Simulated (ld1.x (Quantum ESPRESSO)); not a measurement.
## PBE PAW dataset for Ag (Z = 47), fully relativistic all-electron reference.

| Item | Value |
| --- | --- |
| Element | silver (Ag) |
| Generator | ld1.x (Quantum ESPRESSO) 7.5 |
| Type | PAW |
| Functional | PBE |
| Relativity | fully relativistic |
| Frozen core | [Kr] |
| Valence charge | 11 |
| Reference configuration | 4d10 5s1 5p0 |
| Partial waves | 5s (bound): rcut 1.80, rcutus 2.20 bohr; 5s channel at 4.8 Ry: rcut 1.80, rcutus 2.20 bohr; 5p (bound, empty): rcut 3.15, rcutus 3.60 bohr; 5p channel at 0.85 Ry: rcut 3.15, rcutus 3.60 bohr; 4d (bound): rcut 1.50, rcutus 2.10 bohr; 4d channel at 0.25 Ry: rcut 1.50, rcutus 2.10 bohr |
| Local potential | all-electron potential smoothed inside 2.30 bohr (lloc = -1) |
| Core correction | Bessel-smoothed model core inside 1.80 bohr |
| Augmentation charge | PSQ, inside the norm-conserving radii |

Open shells are filled in proportion to 2j + 1 (rel_dist='average').

All-electron outer shells of the reference configuration (PBE, scalar-relativistic, ld1.x):

| shell | level (eV) | outermost node (bohr) | outermost maximum (bohr) |
| --- | --- | --- | --- |
| 4s | -95.05 | 0.44 | 0.82 |
| 4p | -58.57 | 0.44 | 0.87 |
| 4d | -7.44 | 0.43 | 1.04 |
| 5s | -4.40 | 1.11 | 2.49 |
| 5p | -0.74 | 1.25 | 3.86 |

Calculated quality:

* Configuration tests: test run stopped at test 1 of 7 (negative rho)
* Density cutoff estimated by the generator: 210 Ry

The ghost test of this file was not conclusive.

Generation and tests took about 1.5 s on one core of a shared server CPU.
